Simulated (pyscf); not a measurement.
HO–SiH₂–O–SiH₃ → O=SiH₂ + HO–SiH₃, an elimination (singlet surface; H–O, O–Si broken, H–O formed). Structures and frequencies: ωB97X-D3(BJ)/def2-SVP in PySCF. Correlated levels are frozen-core, on RHF or UHF. ΔMP2 is the change of the MP2 total energy from the triple- to the quadruple-zeta basis. Energies in kcal/mol from the reactant's lowest minimum found.

Small-basis levels: PySCF, no dispersion term, spherical d functions. AM1 to PM7: differences of heats of formation from MOPAC, which are fitted to 298 K values and so differ in kind from electronic energies by zero-point and thermal terms. GFN2-xTB: tblite. Cost: rough CPU time at the saddle relative to B3LYP/6-31G*, from one job on a shared machine.

```
level                             barrier  reaction energy        cost
--------------------------------  -------  ---------------  ----------
HF/6-31G*                            68.0            +82.0        0.08
SVWN5/6-31G*                         47.5            +78.5         0.9
BP86/6-31G*                          49.4            +66.8           1
B3LYP/3-21G                          49.1            +79.6         0.8
B3LYP/LANL2DZ                        55.3            +72.5         0.6
GFN2-xTB                             39.0            +37.8           –
AM1                                  58.1            +64.6           –
PM3                                  59.3            +74.1           –
PM7                                  63.6            +67.0           –
CCSD(T)/def2-TZVPP + ΔMP2(QZVPP)     58.1            +75.8           –
```

Against the last row the barrier runs from -19.1 (GFN2-xTB) to +9.8 kcal/mol (HF/6-31G*). CCSD(T)/def2-TZVPP + ΔMP2(QZVPP) has limits of its own. On the product side the descent ends in an adduct with a O–Si contact, 22.0 kcal/mol under the separated species and 1.6 kcal/mol under the saddle at ωB97X-D3(BJ)/def2-TZVP. At CCSD(T) the saddle lies under the separated products, which points to a path from their complex (located at ωB97X-D3(BJ) alone), and parting the products costs more than the saddle. What is counted as broken (O–Si) persists as a longer contact in the product adduct; parting that adduct is a step of its own. One saddle was located; it need not be the lowest between these sides. The CCSD(T) − MP2 part came from the unnamed code, without density fitting, on the same reference.
